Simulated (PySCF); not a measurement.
## Spin states and ions at one geometry of Tl(CH3)3

PySCF 2.14.0, RKS PBE, Tl def2-SVP with ECP60, C def2-SVP, H def2-SVP; non-relativistic Hamiltonian with scalar-relativistic core potentials where named; density fitting; no spin-orbit coupling; singlets restricted, open shells unrestricted. The geometry is relaxed for charge 0, singlet, vacuum:

```xyz
13

Tl   -0.0036   -0.0015   -0.0006
C    -1.1089   -0.0087    1.9720
H    -2.2023    0.0003    1.8080
H    -0.8205   -0.9153    2.5394
H    -0.8078    0.8841    2.5545
C    -1.1239    0.0142   -1.9631
H    -2.2160    0.0167   -1.7906
H    -0.8302    0.9164   -2.5349
H    -0.8358   -0.8831   -2.5452
C     2.2594    0.0018    0.0139
H     2.6589   -0.2218   -0.9929
H     2.6029    1.0060    0.3333
H     2.6246   -0.7468    0.7434
```

Energies count from the relaxed state; an electron taken off or put on is at rest in vacuum. Charges and spins are Mulliken's.

```json
{"state": "charge 0, singlet, vacuum", "energy (eV)": "0.00", "spin squared": "0.00", "charge on Tl1 (e)": "0.38", "spin on Tl1 (e)": "0.00", "dipole about the centre of mass (D)": "0.03"}
{"state": "charge 0, triplet, vacuum", "energy (eV)": "4.09", "spin squared": "2.00", "charge on Tl1 (e)": "-0.17", "spin on Tl1 (e)": "1.20", "dipole about the centre of mass (D)": "1.73"}
{"state": "charge -1, doublet, vacuum", "energy (eV)": "0.70", "spin squared": "0.75", "charge on Tl1 (e)": "-0.34", "spin on Tl1 (e)": "1.08", "dipole about the centre of mass (D)": "0.15"}
```

What does the state charge +1, doublet, vacuum give?

energy (eV) 8.38, spin squared 0.76, charge on Tl1 (e) 0.52, spin on Tl1 (e) 0.19, dipole about the centre of mass (D) 1.68.

With an electron taken off (doublet) the charges change, summed by element, by Tl +0.14 e, C +0.18 e, H +0.68 e. The vertical ionisation energy is 8.38 eV, against −ε(HOMO) = 5.57 eV of the relaxed state. The level lies 2.8 eV too high, as is usual for semilocal functionals and global hybrids, which keep a self-interaction error.

With an electron put on (doublet) the charges change, summed by element, by Tl -0.73 e, C +0.12 e, H -0.39 e. The vertical electron affinity is -0.70 eV, against −ε(LUMO) = 1.53 eV of the relaxed state. The basis has no diffuse functions, which an added electron needs. The added electron's level lies above zero.

Open shells may have lower solutions than those found. Hard to converge, so the more doubtful: charge 0, triplet, vacuum; charge +1, doublet, vacuum.

No frequency check is given that shows the relaxed geometry to be a minimum, and it was reached by following one of several unstable modes of a saddle point.

Cost: 4 timed runs behind this (inputs of 13 atoms) took 7.2 s to 2.2 min of wall time each, on 2 threads of Intel Xeon 6975P-C (Granite Rapids). The hosts were shared, so the times are rough.
